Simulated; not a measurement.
Values are calculated unless marked as measured or tabulated.
Correlation energies from several functionals, in hartree. Species: As32+ 1s1; Mo24+ [Ar]; Fr [Rn] 7s1; Bh [Rn] 5f14 6d5 7s2; Am+ [Rn] 5f7 7s1. Code: a radial shooting solver on a logarithmic mesh with Libxc functionals. Model: non-relativistic Kohn-Sham, exchange-only B88, spin-polarised, spherical densities, point nucleus. Every spin shell is full or empty, so the densities are truly spherical. Functionals are evaluated on that one density, not self-consistently.

| functional | As32+ | Mo24+ | Fr | Bh | Am+ |
|---|---|---|---|---|---|
| PW92 | -0.066949 | -2.0118 | -9.0757 | -11.538 | -9.9773 |
| VWN5 | -0.066862 | -2.0201 | -9.1116 | -11.583 | -10.017 |
| PZ | -0.067783 | -2.0142 | -9.0863 | -11.548 | -9.9808 |
| Wigner | 0 | -0.99152 | -4.6652 | -5.7059 | -4.9837 |
| Chachiyo | -0.066698 | -1.9924 | -8.9792 | -11.419 | -9.8667 |
| PBE | -0.0060368 | -0.86209 | -5.3659 | -6.9741 | -5.9474 |
| PBEsol | -0.0086422 | -1.0090 | -6.0015 | -7.7577 | -6.6364 |
| P86 | -0.043713 | -1.1272 | -6.0344 | -7.8050 | -6.6689 |
| AM05 | -0.058345 | -1.8404 | -8.5618 | -10.942 | -9.4368 |
| OP (B88) | 0 | -0.91576 | -4.6116 | -5.8144 | -5.0425 |
| TPSS | 0 | -0.86713 | -5.3620 | -6.9672 | -5.9431 |
| revTPSS | 0 | -0.87769 | -5.4076 | -7.0173 | -5.9882 |
| SCAN | 0 | -0.85826 | -5.3963 | -7.0471 | -6.0111 |
| r2SCAN | 0 | -0.86672 | -5.4168 | -7.0491 | -6.0227 |

Timing: 5 timed runs behind this took 0.03 to 0.28 s of wall time each (median 0.24 s), on one thread (processor not recorded).
